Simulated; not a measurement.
The aim was a calculation of H$_{9}$Si$_{4}$ (SMILES [SiH2][SiH2][SiH2][SiH3]), doublet, geometry from GFN2-xTB with CCSD/STO-3G run with an electronic-structure code.

Here is a job for the program.
Input:
```yaml
crystal:
  periodic: [false, false, false]
  atoms:
    - {symbol: Si, position: [2.95032355, 0.94205225, 0.30253823]}
    - {symbol: Si, position_ang: [0.73687788, 1.00163186, -0.24257169]}
    - {symbol: Si, position_ang: [-0.62772236, -0.82376747, 0.23287208]}
    - {symbol: Si, position_ang: [-2.87356308, -0.99439170, -0.30063536]}
    - {symbol: H, position_ang: [3.34320722, 0.87858470, 1.71566029]}
    - {symbol: H, position_ang: [3.82532455, -0.03696216, -0.35423969]}
    - {symbol: H, position_ang: [0.17885572, 2.20941009, 0.39729697]}
    - {symbol: H, position_ang: [0.66741994, 1.30123041, -1.68662863]}
    - {symbol: H, position_ang: [0.08146025, -1.98171158, -0.34930184]}
    - {symbol: H, position_ang: [-0.46877155, -1.04603631, 1.68446156]}
    - {symbol: H, position_ang: [-3.47616336, -2.26394983, 0.11935286]}
    - {symbol: H, position_ang: [-3.66160204, 0.06962649, 0.32898730]}
    - {symbol: H, position_ang: [-3.09255460, -0.88754126, -1.74643460]}
basis:
  gaussian:
    orbitals: STO-3G
magnetization: {spin_polarized: true, initial_magnetization: 1}
correlation: {method: ccsd}
```

It wrote (shortened):

```
Error: invalid value for `crystal.atoms`: an atom of a molecule in open space has symbol and position_ang alone
```

### Question
Find the mistake and give the fix.

### Answer
position was typed without its unit. The program stops before any SCF cycle: `Error: invalid value for 'crystal.atoms': an atom of a molecule in open space has symbol and position_ang alone`. Mend: position_ang.
```diff
   atoms:
-    - {symbol: Si, position: [2.95032355, 0.94205225, 0.30253823]}
+    - {symbol: Si, position_ang: [2.95032355, 0.94205225, 0.30253823]}
```
The mended run converges to -1147.84497 Eh.
